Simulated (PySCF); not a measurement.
Isomers of C3H12Ge2Si, mass 223.913 u with the commonest isotopes. Theory: PBE0-D3(BJ)/def2-SVP geometry optimisation, gas phase in PySCF. One conformer each, none proved a minimum here; rigid rotors.

Problem. Order these by rotational constant A, largest first.
A. `[CH2:1]=[CH:2][CH2:3][SiH2:4][GeH2:5][GeH3:6]` with C1–C2–C3–Si4 -102°, C2–C3–Si4–Ge5 -63°, C3–Si4–Ge5–Ge6 4°
B. `[CH2:1]=[CH:2][GeH2:3][Ge@@H:4]([CH3:5])[SiH3:6]` with C1–C2–Ge3–Ge4 -113°, C2–Ge3–Ge4–C5 -165°
C. `[SiH3:1][Ge@@H:2]([GeH3:3])[CH:4]1[CH2:5][CH2:6]1` with Si1–Ge2–C4–C5 82°

Solution. B (1776 MHz), C (1399 MHz), A (1338 MHz).

Problem. Order these by dipole moment, smallest first.
A. `[CH2:1]=[CH:2][GeH2:3][Ge@@H:4]([CH3:5])[SiH3:6]` with C1–C2–Ge3–Ge4 -113°, C2–Ge3–Ge4–C5 -165°
B. `[CH2:1]=[CH:2][CH2:3][SiH2:4][GeH2:5][GeH3:6]` with C1–C2–C3–Si4 -102°, C2–C3–Si4–Ge5 -63°, C3–Si4–Ge5–Ge6 4°
C. `[SiH3:1][Ge@@H:2]([GeH3:3])[CH:4]1[CH2:5][CH2:6]1` with Si1–Ge2–C4–C5 82°

Solution. A (0.41 D), B (0.62 D), C (1.04 D).

Problem. Order these by out-of-plane moment Σ m c² = (Ia + Ib − Ic)/2, smallest first.
A. `[CH2:1]=[CH:2][GeH2:3][Ge@@H:4]([CH3:5])[SiH3:6]` with C1–C2–Ge3–Ge4 -113°, C2–Ge3–Ge4–C5 -165°
B. `[CH2:1]=[CH:2][CH2:3][SiH2:4][GeH2:5][GeH3:6]` with C1–C2–C3–Si4 -102°, C2–C3–Si4–Ge5 -63°, C3–Si4–Ge5–Ge6 4°
C. `[SiH3:1][Ge@@H:2]([GeH3:3])[CH:4]1[CH2:5][CH2:6]1` with Si1–Ge2–C4–C5 82°

Solution. C (31.85 u·Å²), B (41.42 u·Å²), A (49.60 u·Å²).

```json
{"SMILES": "C=[CH][GeH2][Ge@@H]([CH3])[SiH3]", "point group": "C1", "Ia (u·Å²)": "284.60", "Ib (u·Å²)": "648.83", "Ic (u·Å²)": "834.22", "κ": "-0.70", "μa (D)": "0.11", "μb (D)": "0.38", "μc (D)": "0.11"}
{"SMILES": "C=CC[SiH2][GeH2][GeH3]", "point group": "C1", "Ia (u·Å²)": "377.60", "Ib (u·Å²)": "674.31", "Ic (u·Å²)": "969.09", "κ": "-0.44", "μa (D)": "0.45", "μb (D)": "0.15", "μc (D)": "0.39"}
{"SMILES": "[SiH3][Ge@@H]([GeH3])[CH]1CC1", "point group": "C1", "Ia (u·Å²)": "361.29", "Ib (u·Å²)": "579.02", "Ic (u·Å²)": "876.61", "κ": "-0.28", "μa (D)": "0.77", "μb (D)": "0.66", "μc (D)": "0.25"}
```

Time and hardware: 3 timed runs behind this (PBE0-D3(BJ)/def2-SVP geometry optimisation; inputs of 18 atoms) took 2.8 to 4.4 min of wall time each, on one thread of Arm Neoverse N1 or Arm Neoverse V1. The hosts were shared with other jobs, which can slow a run.
